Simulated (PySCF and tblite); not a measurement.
C8H11N, numbered as in [CH3:1][NH:2][CH2:3][c:4]1[cH:5][cH:6][cH:7][cH:8][cH:9]1. Conformers came from 90 starts (ETKDG and KDG, MMFF94s, GFN2-xTB); geometries are GFN2-xTB. Weights use PBE0-D3(BJ)/pcSseg-1 (IEF-PCM, chloroform) energies plus GFN2-xTB zero-point and thermal terms (modes under about 100 cm⁻¹ blended into free rotors). Symmetry numbers and mirror images are counted. Conformers within 3 kcal/mol (GFN2-xTB free energy) were kept, 8 at most. GIAO shieldings: PBE0/pcSseg-1 (IEF-PCM, chloroform). Shifts are against TMS (¹H), TMS (¹³C), NH3 (¹⁵N) at the same level. Run with PySCF (density fitting) and tblite.

Torsions listed: C1–N2–C3–C4, N2–C3–C4–C5. Of a mirror pair one member is shown.

| conformer | shape | point group | mirror pair | ΔE(DFT) | Δ(G−E) at 220 K | δ H1 (ppm) |
| --- | --- | --- | --- | --- | --- | --- |
| 1 | -70°, 136° | C1 | yes | 0.00 | 0.00 | 2.28 |
| 2 | -66°, 100° | C1 | yes | 0.40 | 0.21 | 2.27 |
| 3 | -179°, 142° | C1 | yes | 0.41 | -0.20 | 2.83 |

Energies in kcal/mol; the thermal term leaves out symmetry numbers and mirror images.

(1) Work out the weights at 220 K and the ¹H shift of H1 under fast exchange.

## Answers

(1) RT = 0.437 kcal/mol. Each conformer gets RT ln(σ/g), with σ the rotational symmetry number and g = 2 for a mirror pair: 1: σ = 1, g = 2, G = 0.00 + 0.00 − 0.30 = -0.30, 0.00 above the lowest, exp(−ΔG/RT) = 1.000; 2: σ = 1, g = 2, G = 0.40 + 0.21 − 0.30 = 0.31, 0.61 above the lowest, exp(−ΔG/RT) = 0.248; 3: σ = 1, g = 2, G = 0.41 − 0.20 − 0.30 = -0.09, 0.21 above the lowest, exp(−ΔG/RT) = 0.620. The sum is 1.868, so the weights are 53.6, 13.3, 33.1 %. The averaged shift is 2.46 ppm. At 298.15 K it is 2.47 ppm. At 298.15 K the leading conformer alone gives 2.28 ppm and bare DFT energies give 2.41 ppm.


¹⁵N shifts are against a computed isolated NH3 molecule, about 20 ppm from the liquid.

Time and hardware: the run behind this (20 atoms in its input) took 6.2 min of wall time on one thread of Arm Neoverse V1. The host was shared with other jobs, which can slow a run.
